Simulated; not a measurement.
Charge is removed step by step from the 7s1/2 level of U+, starting from [Rn] 5f3 7s2. Calculated with a radial shooting solver on a logarithmic mesh with Libxc functionals: Dirac Kohn-Sham, PBE, spin-unpolarised, spherical densities, point nucleus; open shells fill j = l - 1/2 first.

removed (e)  E - E(0) (eV)  eigenvalue (eV)  E minus straight line (eV)
0                    0.000           -9.892                       0.000
0.1                  1.017          -10.448                      -0.256
0.2                  2.090          -11.008                      -0.456
0.3                  3.219          -11.572                      -0.601
0.4                  4.404          -12.141                      -0.688
0.5                  5.647          -12.714                      -0.718
0.6                  6.947          -13.291                      -0.691
0.7                  8.305          -13.872                      -0.606
0.8                  9.722          -14.457                      -0.463
0.9                 11.197          -15.046                      -0.261
1                   12.731          -15.639                       0.000

Removing the whole electron costs 12.731 eV by Delta-SCF, against 9.892 eV from minus the eigenvalue at the starting occupation. Slater's transition state (half an electron removed) gives 12.714 eV. Integrating minus the eigenvalue over the occupation (Janak's theorem) gives 12.731 eV. The mean slope of the eigenvalue, de/dn, is 5.75 eV per electron.

Timing: 11 timed runs behind this needed 0.23 to 0.25 s of wall time each (median 0.24 s), on one thread (processor not recorded).
